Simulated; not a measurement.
Stepwise reaction of `C[SiH](O)O[SiH2]O` with hydrogen, as a gas-phase model of exchange steps in deposition or etching. ΔE in kJ/mol.

Calculated with an electronic-structure code (gas phase, PBE0-D4/def2-TZVP geometries, no zero-point term in ΔE). CCSD(T)/CBS adds triple-zeta CCSD(T) − MP2 to the extrapolated MP2 energy (def2 sets, frozen cores). This one scheme is used for every species. DFT in def2-TZVPP. B3LYP here is the variant with VWN-RPA as its local correlation; programs differ in this. One conformer a species, not always the lowest.

| step | reaction | PBE-D4 | B3LYP-D4 | ωB97M-V | CCSD(T)/CBS |
| --- | --- | --- | --- | --- | --- |
| 1 | `C[SiH](O)O[SiH2]O` + H₂ → `C[SiH](O)O[SiH3]` + H₂O | 89.2 | 93.8 | 96.2 | 92.1 |
| 2 | `C[SiH](O)O[SiH3]` + H₂ → `C[SiH2]O[SiH3]` + H₂O | 91.3 | 97.2 | 98.1 | 94.7 |

By hand: ΔE of the 2 steps together at CCSD(T)/CBS.

(92.1) + (94.7) = 186.8 kJ/mol, or 93.4 kJ/mol a step.

In ΔE the steps differ by no more than 2.6 kJ/mol. All are uphill at CCSD(T)/CBS. PBE-D4 differs from CCSD(T)/CBS by -3.4 to -2.9 kJ/mol a step. Isolated molecules leave out the surface, adducts and barriers. Largest T1 diagnostic: 0.011.

Wall-clock times of runs on species here (2 to 14 atoms): B97M-V/def2-TZVPP single point (3 runs), 0.15 to 16 s each on 2 threads; PBE0-D4/def2-TZVP relaxation (5 runs), 0.15 s to 2.1 min each on 2 threads, plus one NVIDIA H100 GPU for 2 of the runs. The processor was AMD EPYC 7R13 (where recorded). Some hosts and some GPUs were shared, and the program was a development build.
